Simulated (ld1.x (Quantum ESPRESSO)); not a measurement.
# thorium (Th): ultrasoft pseudisation with PBE, fully relativistic reference atom.

- Element: thorium
- Generator: ld1.x (Quantum ESPRESSO) 7.5
- Type: ultrasoft
- Functional: PBE
- Relativity: fully relativistic
- Frozen core: [Xe] 4f14 5d10
- Valence charge: 12
- Reference configuration: 5f0 6s2 6p6 6d2 7s2 7p0
- Partial waves: 6s (bound): rcut 2.00, rcutus 2.25 bohr; 7s (bound): rcut 2.00, rcutus 2.25 bohr; 6p (bound): rcut 2.45, rcutus 2.85 bohr; 7p (bound, empty): rcut 2.45, rcutus 2.85 bohr; 6d (bound): rcut 3.65, rcutus 3.85 bohr; 6d channel at 1.5 Ry: rcut 3.65, rcutus 3.85 bohr; 5f (bound, empty): rcut 1.15, rcutus 1.35 bohr; 5f channel at 1.1 Ry: rcut 1.15, rcutus 1.35 bohr
- Local potential: all-electron potential smoothed inside 2.90 bohr (lloc = -1)
- Core correction: Bessel-smoothed model core inside 0.80 bohr
- Augmentation charge: PSQ, radius 0.80 bohr

Open shells are filled in proportion to 2j + 1 (rel_dist='average').

Poles of the logarithmic derivatives, all-electron (AE) and pseudo (PS). s: poles at 0.4, 4.1 (AE) and 0.4, 4.0 (PS) Ry. p1/2: poles at -2.1, 1.0, 4.9 (AE) and -2.1, 0.7, 3.7 (PS) Ry. p3/2: poles at -1.5, 1.4 (AE) and -1.5, 1.4 (PS) Ry. d3/2: poles at -0.0, 2.7 (AE) and -0.0, 2.6 (PS) Ry. d5/2: poles at 0.1, 2.8 (AE) and 0.1, 2.7 (PS) Ry. f5/2: poles at -0.3, 1.8 (AE) and -0.3, 1.8 (PS) Ry. f7/2: poles at -0.2, 1.9 (AE) and -0.2, 1.9 (PS) Ry. Test radius 4.18 bohr.

* Configuration tests: test run stopped at test 1 of 7 (negative rho)
* Lowest eigenvalue of the overlap operator: -6.98 (p1/2 channel); it is negative, so in a basis up to 400 Ry S is not positive definite and the file is unfit for use
* Density cutoff estimated by the generator: 804 Ry

A Bessel basis up to 400 Ry misses an occupied level by 0.03 Ry, so cutoffs and ghosts were not judged. Its overlap operator is not positive definite in a basis up to 400 Ry (lowest eigenvalue s -0.67, p1/2 -6.98, p3/2 -0.10), so the file is unfit for use: the generalised eigenproblem breaks down once the basis is large enough, and its test numbers describe a broken file.

Time and hardware: the calculation behind this took 2.4 s of wall time on one thread (processor not recorded).
